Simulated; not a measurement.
Values are calculated unless marked as measured or tabulated.
Ionisation ladder of thulium, from Tm66+ to Tm68+. Each ion is in the ground configuration listed by NIST, and IE = E(next ion) - E(this ion), with E = 0 for the bare nucleus. Code: a radial shooting solver on a logarithmic mesh with Libxc functionals. Model: non-relativistic Kohn-Sham, PBE, spin-polarised, spherical densities, point nucleus; open shells are filled with parallel spins first (spin-orbit coupling, left out, can overturn this in heavy ions); relativity is left out, which matters for an element this heavy.

species  configuration  E (hartree)  IE, Delta-SCF (eV)  <r> HOMO (bohr)  IE, NIST (eV)    kind  error (eV)
Tm66+         [He] 2s1   -5285.2728             15459.6           0.0885        16814.3  theory     -1354.7
Tm67+             [He]   -4717.1433               63595           0.0219        67965.3  theory     -4369.8
Tm68+              1s1   -2380.0542               64765           0.0217        69387.5  theory     -4622.9

Reference values: NIST Atomic Spectra Database (exp. = measured, semi-emp. = semi-empirical, theory = theoretical value adopted there). The ionisation energy per charge of the ion left behind rises most, in proportion, at Tm67+ ([He]), from 230.74 to 935.23 eV. Relativity is left out here, which matters for elements this heavy.

Cost: 3 timed runs behind this needed 0.04 to 0.06 s of wall time each, on one thread (processor not recorded).
